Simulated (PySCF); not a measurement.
Positional isomers: naphthalene chloro+silyl. All species are isolated molecules in the gas phase. Strings in code marks are SMILES.

Quantity: electronic energy of isomers of C10H9ClSi relative to `[SiH3]c1cc2ccccc2cc1Cl`, in eV.

Level 1: PBE-D3(BJ)/def2-TZVP // PBE0-D4/def2-SVP (PySCF)
Level 2: PBE0-D4/def2-TZVP // PBE0-D4/def2-SVP (PySCF)
Level 3: B3LYP/3-21G // PBE0-D4/def2-SVP (PySCF)
Level 4: PBE/6-31G* // PBE0-D4/def2-SVP (PySCF)

```tsv
species	level 1	level 2	level 3	level 4
`[SiH3]c1ccc2c(Cl)cccc2c1`	0.061	___	0.061	0.055
`[SiH3]c1ccc2cc(Cl)ccc2c1`	0.046	0.049	0.061	0.027
`[SiH3]c1c(Cl)ccc2ccccc12`	0.084	0.090	0.119	0.117
`[SiH3]c1cccc2cc(Cl)ccc12`	0.050	___	___	___
`[SiH3]c1cccc2cccc(Cl)c12`	0.181	___	___	0.217
`[SiH3]c1ccc2ccccc2c1Cl`	___	0.022	0.014	0.038
`[SiH3]c1cc(Cl)c2ccccc2c1`	0.053	0.055	0.056	0.050
`[SiH3]c1cc(Cl)cc2ccccc12`	0.047	___	___	0.055
`[SiH3]c1cccc2c(Cl)cccc12`	0.064	0.064	0.092	0.084
`[SiH3]c1cccc2ccc(Cl)cc12`	___	0.049	0.089	0.057
`[SiH3]c1ccc2cccc(Cl)c2c1`	0.062	0.065	___	0.060
`[SiH3]c1ccc2ccc(Cl)cc2c1`	0.050	0.052	___	0.031
```

**Question.** What belongs in the gaps?

**Answer.** 
- `[SiH3]c1ccc2c(Cl)cccc2c1`, level 2: 0.063
- `[SiH3]c1cccc2cc(Cl)ccc12`, level 2: 0.051
- `[SiH3]c1cccc2cc(Cl)ccc12`, level 3: 0.089
- `[SiH3]c1cccc2cc(Cl)ccc12`, level 4: 0.055
- `[SiH3]c1cccc2cccc(Cl)c12`, level 2: 0.187
- `[SiH3]c1cccc2cccc(Cl)c12`, level 3: 0.237
- `[SiH3]c1ccc2ccccc2c1Cl`, level 1: 0.020
- `[SiH3]c1cc(Cl)cc2ccccc12`, level 2: 0.048
- `[SiH3]c1cc(Cl)cc2ccccc12`, level 3: 0.085
- `[SiH3]c1cccc2ccc(Cl)cc12`, level 1: 0.049
- `[SiH3]c1ccc2cccc(Cl)c2c1`, level 3: 0.066
- `[SiH3]c1ccc2ccc(Cl)cc2c1`, level 3: 0.063
